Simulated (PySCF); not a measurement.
The vertical singlet excitations below were computed for one of the candidates. The calculation used TDDFT PBE0/def2-SVPD, vertical, gas phase, core orbitals frozen in the response in PySCF 2.14.0, density-fitted response routines. Geometries: PBE0-D3(BJ)/def2-SVP, one conformer each.

```
state  E (eV)  λ (nm)       f
   S1    6.03   205.7   0.034
   S2    6.38   194.4  0.0077
   S3    6.64   186.8   0.139
   S4    6.69   185.4   0.023
   S5    6.86   180.8   0.036
   S6    7.04   176.2   0.069
   S7    7.11   174.4   0.192
   S8    7.21   171.9   0.025
   S9    7.29   170.0   0.044
  S10    7.38   167.9   0.018
```

Orbital energies (eV): HOMO-3 -9.97, HOMO-2 -9.01, HOMO-1 -7.32, HOMO -6.66, LUMO 0.40, LUMO+1 0.65, LUMO+2 1.04.

Question: Which structure fits? All have the formula C3H9NOSi.
A. `C[SiH2]NC(C)=O`
B. `C(OC)[SiH2]N=C`
C. `C=CO[SiH2]NC`
D. `C(O[SiH2]N)C=C`

Answer: C. Its S1 lies at 6.03 eV; the nearest of the others has S1 at 5.59 eV. S1 is HOMO→LUMO (80%), HOMO-1→LUMO (9%). Löwdin shares by element: HOMO carbon 58% or more, oxygen 22%, nitrogen 7%; LUMO carbon 22% or more, silicon 22%, hydrogen 11% or more (atoms not listed hold the other 45%). At the same level the other candidates give, for their lowest levels:
- `C[SiH2]NC(C)=O`: 5.59 eV (f 0.000); 6.78 eV (f 0.004); 6.90 eV (f 0.004); 6.96 eV (f 0.159); 7.61 eV (f 0.001); T1 5.09 eV; HOMO -7.60, LUMO 0.14 eV
- `C=N[SiH2]COC`: 4.09 eV (f 0.000); 5.28 eV (f 0.067); 6.24 eV (f 0.024); 6.38 eV (f 0.029); 6.75 eV (f 0.010); T1 3.43 eV; HOMO -7.11, LUMO -1.00 eV
- `C=CCO[SiH2]N`: 6.69 eV (f 0.054); 6.72 eV (f 0.011); 7.12 eV (f 0.113); 7.25 eV (f 0.054); 7.43 eV (f 0.057); T1 4.37 eV; HOMO -7.27, LUMO 0.30 eV

Conformer computed: `[CH2:1]=[CH:2][O:3][SiH2:4][NH:5][CH3:6]`: C1–C2–O3–Si4 -168°, C2–O3–Si4–N5 79°, O3–Si4–N5–C6 71°.
Triplets come from the Tamm–Dancoff approximation.

Timing: 4 timed runs behind this (TDDFT PBE0/def2-SVPD; inputs of 15 atoms) took 90 s to 4.3 min of wall time each, on one thread of various Arm Neoverse processors. The hosts were shared with other jobs.
